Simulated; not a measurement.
Reactions of FH₇OSi₃ (`O[SiH](F)[SiH2][SiH3]`).

Gas-phase electronic energies from the program, PBE0-D4/def2-TZVP geometries. CCSD(T)/CBS adds triple-zeta CCSD(T) − MP2 to the extrapolated MP2 energy (def2 sets, frozen cores). This one scheme is used for every species, atoms too. DFT in def2-TZVPP. Open shells (•) are unrestricted, without spin–orbit coupling. Spin–orbit coupling would lower the free atoms: a little for F, O, Si. For Mg outer-core shells are correlated without core-valence functions, so the limit isn't a true one: a few kJ/mol of doubt a bond, and 10 to 20 or more in all where bonds break to atoms. Each species was taken in one conformer, which may not be the lowest.

```csv
reaction,ωB97X-V (kJ/mol),CCSD(T)/CBS(def2) (kJ/mol)
`O[SiH](F)[SiH2][SiH3]` + NH₃ → `N[SiH](O)[SiH2][SiH3]` + H–F,88,83
`O[SiH](F)[SiH2][SiH3]` → F• + 7 H• + O• + 3 Si•,3988,3975
`O[SiH](F)[SiH2][SiH3]` + `S[SiH2]Cl` → `O[SiH](F)S[SiH2]Cl` + `[SiH3][SiH3]`,-77,-80
`O[SiH](F)[SiH2][SiH3]` + `C[S][Mg][OH]` → `C[S][Mg][O][SiH3]` + `O[SiH](F)[SiH3]`,-111,-115
`O[SiH](F)[SiH2][SiH3]` → `O[SiH]` + `F[SiH2][SiH3]`,224,216
`O[SiH](F)[SiH2][SiH3]` + `O[SiH2]F` → `O[SiH](F)O[SiH2]F` + `[SiH3][SiH3]`,-141,-144
`O[SiH](F)[SiH2][SiH3]` + `C[SiH](O)O` → `C[Si@H](O)O[Si@@H](O)F` + `[SiH3][SiH3]`,-150,-153
`O[SiH](F)[SiH2][SiH3]` + `BNC` → `BN(C)[SiH2][SiH3]` + `O[SiH2]F`,-34,-40
`O[SiH](F)[SiH2][SiH3]` + `C[O][Mg][OH]` → `C[O][Mg][O][SiH3]` + `O[SiH](F)[SiH3]`,-112,-117
`O[SiH](F)[SiH2][SiH3]` → `O[SiH](F)[SiH3]` + `[SiH2]`,254,244
```

Largest T1 diagnostic: 0.016, for `O[SiH]`.

Wall-clock times of runs on species here (2 to 15 atoms): PBE0-D4/def2-TZVPP single point (21 runs), 0.15 to 10 s each on 2 to 4 threads, plus one NVIDIA H100 GPU for 3 of the runs; PBE0-D4/def2-TZVP vibrational analysis (18 runs), 0.9 s to 5 min each on 2 to 4 threads, plus one NVIDIA H100 GPU for one of the runs. They ran on various AMD EPYC, Arm Neoverse and Intel Xeon processors (where recorded). Some hosts and some GPUs were shared, so the times are rough. The program was a development build.
